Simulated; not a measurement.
Reaction (cleavage of the B–B bond): `BBN` + `[OH][AlH][CH2]S` → `B[O][AlH][CH2]S` + `BN`

Calculated with an electronic-structure code (gas phase, PBE0-D4/def2-TZVP geometries, no zero-point term in ΔE). CCSD(T)/CBS adds triple-zeta CCSD(T) − MP2 to the extrapolated MP2 energy (def2 sets, frozen cores). This one scheme is used for every species. DFT in def2-TZVPP. Each species was taken in one conformer, which may not be the lowest.

CCSD(T)/CBS gives -39.3 kcal/mol.

Task: Another level gave -39.9 kcal/mol. Which?
A. ωB97X-V/def2-TZVPP
B. CCSD/def2-TZVPP
C. PBE0-D4/def2-TZVPP
D. PBE/def2-TZVPP

Result: B. CCSD/def2-TZVPP -39.9, PBE0-D4 -37.8, PBE -36.8, ωB97X-V -38.8 kcal/mol.

Largest T1 diagnostic among the species: 0.013.

From PBE to PBE0 (25 % exact exchange), in def2-TZVPP and without D4, ΔE moves by −0.8 kcal/mol. In def2-TZVPP, CCSD(T) changes the Hartree–Fock value by +3.1 kcal/mol (the triples alone add +0.0 kcal/mol) and MP2 changes it by +2.1 kcal/mol.

CCSD(T)/CBS has its own doubt, a few kJ/mol and more with outer-core shells, so smaller differences from it don't rank the levels.

Wall times of runs on species here (6 to 11 atoms): PBE0-D4/def2-TZVPP single point (4 runs), 0.65 to 4.1 s each; CCSD(T)/def2-TZVPP single point (4 runs), 2.1 s to 2 min each. They ran on 2 to 4 threads of Arm Neoverse V1 or Arm Neoverse V2 (where recorded). Some hosts were shared, and the program was a development build.
